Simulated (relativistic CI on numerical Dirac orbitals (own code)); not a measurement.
Radial Dirac CI calculation of Zn7+: levels, rates and radial parameters.

Command:

```sh
python run_levels.py task.json out
```

Input:

```
atom Zn  Z=30  charge=7  electrons=23
nucleus A=64  rms_radius_fm=3.9283
hamiltonian dirac-coulomb  breit=on  qed=on  c_scale=1
orbitals kli  potential=per-configuration
slater_scale 1
correlation none
mixing on
configurations
  [Ar] 3d5
  [Ne] 3s2 3p5 3d6
  [Ar] 3d4 4s
  [Ne] 3s2 3p4 3d7
  [Ar] 3d4 4p
  [Ne] 3s 3p6 3d6
  [Ar] 3d3 4s2
  [Ar] 3d4 4d
  [Ar] 3d3 4s 4p
  [Ar] 3d3 4p2
  [Ar] 3d4 5s
  [Ne] 3p6 3d7
  [Ar] 3d4 4f
  [Ar] 3d3 4s 4d
  [Ar] 3d4 5p
  [Ar] 3d4 5d
  [Ar] 3d3 4p 4d
  [Ar] 3d4 6s
  [Ar] 3d4 5f
  [Ar] 3d4 5g
  [Ne] 3s2 3p5 3d5 4s
  [Ar] 3d4 6p
  [Ar] 3d4 6d
  [Ne] 3s 3p6 3d4 4s2
  [Ne] 3s 3p6 3d5 4s
  [Ne] 3s 3p6 3d5 5s
  [Ne] 3s 3p6 3d5 6s
end
```

Hardware: one thread of Neoverse-V1, on a shared host. Rates were computed among at most 500 levels.

Problem. How large is the problem, and how long does it take?

Solution. 5872 determinants at the lowest M give 5872 levels; 250 SCF iterations in all; about 6.8 s of CPU and 0.25 GiB at the peak.
